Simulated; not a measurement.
Ideal-gas functions of `[ZnH][SiH]1[SiH2][Te]1` at 500 K and 1 bar, from a frequency run at PBE0-D4/def2-TZVP.

Molar mass 253.19 g/mol, point group C1 (symmetry number 1), electronic degeneracy 1, moments of inertia 203.962, 753.779, 884.101 u Å². Harmonic wavenumbers (cm⁻¹, unscaled): 36, 79, 270, 296, 334, 405, 420, 461, 507, 528, 558, 633, 674, 926, 1881, 2193, 2227, 2246.

Use S(trans) = R[1.5 ln M + 2.5 ln T − 1.1517]; rotational temperatures θ = 24.2544 K / I; S(rot) = R[ln(√π/σ · √(T³/θAθBθC)) + 1.5]; for each mode x = 1.438777 ν̃/T, S = R[x/(eˣ − 1) − ln(1 − e⁻ˣ)] and H = RT x/(eˣ − 1); 1 cm⁻¹ = 0.0119627 kJ/mol; R = 8.31446 J/(mol·K).

**Question.** By hand: the entropy, in J/(mol·K).

**Answer.** Translation 188.6. Rotation: θ = 0.1189, 0.0322, 0.0274 K, giving 132.8. Vibration, mode by mode: 27.17, 20.65, 10.62, 9.90, 8.96, 7.50, 7.23, 6.55, 5.87, 5.59, 5.22, 4.39, 4.00, 2.26, 0.24, 0.11, 0.10, 0.10, in all 126.4. Electronic 0.0. Sum 447.8 J/(mol·K).

**Question.** By hand: H − E and G − E in kJ/mol, counted from the electronic energy.

**Answer.** Zero-point energy ½ × 14674 × 0.0119627 = 87.8; thermal vibration 31.0; translation, rotation and pV give 4 RT = 16.6. H − E = 135.4 kJ/mol, and G − E = 135.4 − 500 × 447.8/1000 = -88.5 kJ/mol.

Vibration gives 28 % of the entropy, 47.8 J/(mol·K) of it from the modes under 150 cm⁻¹: soft modes count most, and the harmonic formula is weakest for them. The sum counts one conformer and one mirror image; others add a mixing term.

Wall times of runs on this molecule (8 atoms): PBE0-D4/def2-TZVP relaxation, 25 s; PBE0-D4/def2-TZVP vibrational analysis, 2 min. They ran on 4 threads of AMD EPYC 9R14. The hosts were shared, and the program was a development build.
